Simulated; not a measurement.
```yaml
crystal:
  periodic: [false, false, false]
  atoms:
    - {symbol: Ru, position_ang: [0.562178, 0.480491, -0.809138]}
    - {symbol: C, position_ang: [-0.775319, -0.213954, 0.949279]}
    - {symbol: C, position_ang: [-2.057520, -0.963988, 0.912068]}
    - {symbol: C, position_ang: [0.550874, -0.774174, 1.083764]}
    - {symbol: C, position_ang: [1.486304, 0.288514, 1.230722]}
    - {symbol: C, position_ang: [0.770397, 1.533619, 1.135785]}
    - {symbol: C, position_ang: [-0.615882, 1.213697, 0.961246]}
    - {symbol: H, position_ang: [-2.853244, -0.392742, 0.414958]}
    - {symbol: H, position_ang: [-2.380669, -1.150319, 1.951665]}
    - {symbol: H, position_ang: [-1.946280, -1.949025, 0.436862]}
    - {symbol: H, position_ang: [0.783149, -1.841753, 1.096316]}
    - {symbol: H, position_ang: [2.561687, 0.177415, 1.384086]}
    - {symbol: H, position_ang: [1.194100, 2.533713, 1.237347]}
    - {symbol: H, position_ang: [-1.429792, 1.937375, 0.876451]}
    - {symbol: C, position_ang: [2.238769, 0.941628, -1.584171]}
    - {symbol: O, position_ang: [3.258466, 1.239875, -1.998683]}
    - {symbol: C, position_ang: [-0.275556, 1.743476, -1.957683]}
    - {symbol: O, position_ang: [-0.796480, 2.534583, -2.593692]}
    - {symbol: S, position_ang: [0.236129, -1.212278, -2.375472]}
    - {symbol: C, position_ang: [-0.122650, -2.577633, -1.478630]}
    - {symbol: N, position_ang: [-0.388662, -3.548540, -0.873079]}
basis:
  gaussian: {orbitals: def2-TZVP, initial_orbitals: start.molden}
total_charge: 1
magnetization: {spin_polarized: true, initial_magnetization: 1}
hamiltonian: {xc: pbe0, dispersion: d4}
scf: {omitted_lower_state_checks: [starts]}
output: {orbitals: {seedname: orbitals}}
```

The file start.molden holds the orbitals of an earlier run on this structure, at another level or in another basis.

```sh
$ dft run in.yaml --threads 4 --pin off --events-out ev --progress --plain --max-ram 6963MiB
```

Does this run fit into the memory that it is given?

No. It has 491 basis functions, and the program plans for 8 GiB where 7 GiB are given.

The PBE0-D4/def2-TZVP single point behind this (21 atoms in its input) lasted 21 s of wall time on 4 threads of Arm Neoverse V1. The host was shared, so the time is rough. The program was a development build.
